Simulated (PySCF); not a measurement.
Si(Cl)2(GeH3)(OH) (Cl2GeH4OSi), SMILES O[Si](Cl)(Cl)[GeH3]. Heavy atoms are numbered as in [OH:1][Si:2]([Cl:3])([Cl:4])[GeH3:5]. Hydrogens are named by the atom that carries them.

Coordinates come from a ωB97X-D3(BJ)/def2-SVP optimisation. The structure was generated by enumeration, and PubChem lists no compound with its InChIKey, so it may never have been made. Other conformers were not sampled.

Level of theory: HF/def2-TZVP in PySCF.

ESP charges are fitted to the potential on shells at 1.4 to 2.0 van der Waals radii. Atomic charges (e), one atom of each kind:

```csv
atom,meta-Löwdin,IAO,Mulliken,Löwdin,ESP fit
O1 (OH),-0.80,-0.85,-0.64,-0.15,-0.61
Si2,1.09,1.17,0.81,-0.57,0.38
Cl3,-0.34,-0.36,-0.29,0.20,-0.16
Ge5 (GeH3),0.29,0.37,0.05,0.33,0.25
H on O1,0.36,0.38,0.36,0.19,0.45
H on Ge5,-0.09,-0.12,0.00,-0.07,-0.04
```
